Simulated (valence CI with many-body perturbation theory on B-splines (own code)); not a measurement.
## Fl43+: input, log and results

Level of theory: relativistic CI+MBPT: three valence electrons over a frozen Dirac-Fock core [Xe] 4f14, radial functions for each j: 7 s, 7 p, 8 d, 6 f, 4 g, 1 h, with the one-electron correlation potential Σ1 (screened to all orders), the two-electron term Σ2, the three-electron term Σ3, Breit, model QED; selected single and double excitations, second order for the rest, scaled by the run's own slope (own B-spline code, finite nucleus).

Command, and the settings that its task file holds:

```sh
python run_cv.py task.json out
```

```
atom Fl  Z=114  mass_number=290  rms_radius_fm=6.1036
core [Xe] 4f14
valence 5d3
avg = 1
basis = M
beyond = 1
breit = 1
cap = 32000
capref = 2200
cscale = 1
de = 0.0
dress = 0
eps = 2e-08
extrap = 1
h = 0.27
hh = 1
l2 = 3
lcore = 6
maxit = 60
n2 = 5
natural = 1
nlev = 190
nno = [4, 4, 5, 4, 3, 1]
nroot = 40
nsp = [3, 3, 3, 2, 1, 0]
pt2 = 1
qed = 1
rpa = 1
s1 = 1
s2 = 1
s3 = 1
screen = 1
tol = 2e-05
whole = 1
```

Q: Roughly how long does this run take on one core of Intel(R) Xeon(R) Processor @ 2.30GHz, and how much memory?

A: 85 s on 1 thread of Intel(R) Xeon(R) Processor @ 2.30GHz, on a shared host, peak memory 0.59 GiB.

Log. The first blocks belong to the next ion, which gives the ionisation energy. Fields: 2J, parity (1 odd), roots, reference size, generating configurations, candidates as configurations/state functions, variational space P, stored matrix elements, Davidson steps; e2 is the range of second-order energies in hartree. The first line gives the box (bohr), its intervals, the orbitals and the steps of their self-consistent field. Window is the range of levels sought, series limit the energy at which the first omitted orbital would enter, core excitation an estimate of the first excitation out of the core, left out the lowest levels not solved, and shifts from estimates the range by which levels moved from their first estimate, all in cm⁻¹.

```
rmax 4.3 intervals 58 orbitals 59 references ['5d3', '5d2 5f', '5d2 6s', '5d2 6p', '5d 5f2'] scf 3 t 1.6
2J=4 par=0 roots 2 ref 43 generators 2 cand 639/639 P 506/506 nnz 0 it 0
2J=4 par=0 roots 2 ref 43 generators 3 cand 176/176 P 606/606 nnz 0 it 0
   second order: generators 8 cand 76/76 e2 -0.00000 -0.00000
2J=0 par=0 roots 2 ref 16 generators 3 cand 204/204 P 206/206 nnz 0 it 0
2J=0 par=0 roots 2 ref 16 generators 4 cand 14/14 P 219/219 nnz 0 it 0
   second order: generators 8 cand 1/1 e2 -0.00000 -0.00000
reference levels 1495, estimated 111, window 2226200 1/cm; series limit 6994708, core excitation 1391375
2J=3 par=0 roots 6 ref 87 generators 8 cand 2015/4647 P 1623/3907 nnz 3.4e+06 it 4
2J=3 par=0 roots 6 ref 87 generators 13 cand 2899/6932 P 1966/4652 nnz 4.4e+06 it 4
   second order: generators 24 cand 4309/10149 e2 -0.00001 -0.00000
2J=5 par=0 roots 6 ref 104 generators 6 cand 2336/6359 P 1631/4618 nnz 4.8e+06 it 4
2J=5 par=0 roots 6 ref 104 generators 12 cand 3707/9766 P 2032/5611 nnz 6.5e+06 it 4
   second order: generators 22 cand 4636/12968 e2 -0.00001 -0.00000
2J=1 par=0 roots 3 ref 49 generators 5 cand 735/1088 P 1420/2237 nnz 0 it 3
2J=1 par=0 roots 3 ref 49 generators 12 cand 2806/4386 P 1699/2685 nnz 1.4e+06 it 4
   second order: generators 19 cand 4594/7245 e2 -0.00001 -0.00000
2J=9 par=0 roots 4 ref 82 generators 5 cand 1008/2574 P 1579/3999 nnz 3.7e+06 it 4
2J=9 par=0 roots 4 ref 82 generators 11 cand 2452/6948 P 1929/4916 nnz 5.1e+06 it 4
   second order: generators 23 cand 4656/14175 e2 -0.00001 -0.00000
2J=7 par=0 roots 4 ref 97 generators 4 cand 1419/3552 P 1480/4236 nnz 4.3e+06 it 4
2J=7 par=0 roots 4 ref 97 generators 10 cand 2987/8352 P 1859/5326 nnz 6.2e+06 it 5
   second order: generators 19 cand 4638/13876 e2 -0.00001 -0.00000
2J=11 par=0 roots 1 ref 54 generators 1 cand 763/1893 P 733/1917 nnz 0 it 4
2J=11 par=0 roots 1 ref 54 generators 2 cand 1925/5366 P 933/2482 nnz 0 it 4
   second order: generators 6 cand 3198/9470 e2 -0.00001 -0.00001
2J=7 par=1 roots 4 ref 177 generators 5 cand 2520/7929 P 1370/4659 nnz 3.9e+06 it 4
2J=7 par=1 roots 4 ref 177 generators 10 cand 3403/11128 P 1920/6301 nnz 6.9e+06 it 4
   second order: generators 12 cand 3401/10397 e2 -0.00001 -0.00001
2J=9 par=1 roots 3 ref 152 generators 4 cand 2234/6711 P 1355/4110 nnz 3.1e+06 it 4
...
2J=5 par=1 roots 4 ref 176 generators 9 cand 3288/10113 P 1964/6159 nnz 6.7e+06 it 4
   second order: generators 14 cand 3428/9694 e2 -0.00002 -0.00001
2J=3 par=1 roots 3 ref 145 generators 5 cand 2248/5645 P 1547/4075 nnz 3e+06 it 4
2J=3 par=1 roots 3 ref 145 generators 10 cand 3539/8389 P 2097/5457 nnz 5.1e+06 it 4
   second order: generators 14 cand 2989/7007 e2 -0.00001 -0.00001
2J=11 par=1 roots 2 ref 114 generators 4 cand 1723/4692 P 1272/3572 nnz 2.4e+06 it 3
2J=11 par=1 roots 2 ref 114 generators 4 cand 1390/3732 P 1644/4645 nnz 3.9e+06 it 3
   second order: generators 8 cand 2451/7335 e2 -0.00001 -0.00001
left out: unestimated 3272069, estimated 2497891, shifts from estimates -14 to 9
operators 11.1
```

The Davidson iterations converged.

No measured spectrum was set against this ion. As an estimate, large intervals hold to a few tenths of a per cent, small ones and those within an open d or f shell to about a per cent. Excitations out of the core, of the other parity, are not computed and may begin above about 138 eV (a cautious bound); beyond it only levels of the ground parity were kept, without lifetimes. The start configuration was taken from a lighter ion of the sequence.

| Item | Value |
| --- | --- |
| Valence energy | -188.6642 hartree |
| Ionisation energy | 1663.3 eV |
| Reference configurations for the orbitals | 5d3, 5d2 5f, 5d2 6s, 5d2 6p, 5d 5f2 |
| Radial orbitals | 59 |
| Box radius | 4.283 bohr |
| Largest variational space | 6301 |
| Lowest levels | (5d3/2^3) J=3/2 0.000, (5d3/2^2 5d5/2) J=5/2 [a] 42.486, (5d3/2^2 5d5/2) J=3/2 44.200, (5d3/2^2 5d5/2) J=1/2 46.098, (5d3/2^2 5d5/2) J=9/2 46.101, (5d3/2^2 5d5/2) J=7/2 46.200, (5d3/2^2 5d5/2) J=5/2 [b] 54.103, (5d3/2 5d5/2^2) J=7/2 [a] 87.934, (5d3/2 5d5/2^2) J=9/2 89.837, (5d3/2 5d5/2^2) J=3/2 [a] 91.056, (5d3/2 5d5/2^2) J=1/2 92.068, (5d3/2 5d5/2^2) J=5/2 [a] 92.134, (5d3/2 5d5/2^2) J=11/2 93.019, (5d3/2 5d5/2^2) J=7/2 [b] 95.601 eV |

Levels are named by their leading jj configuration (3d3/2^4 stands for four electrons in 3d with j = 3/2), which in mixed levels can hold well under half, so a name can repeat and another be missing. Letters in brackets count levels of one name in rising energy.
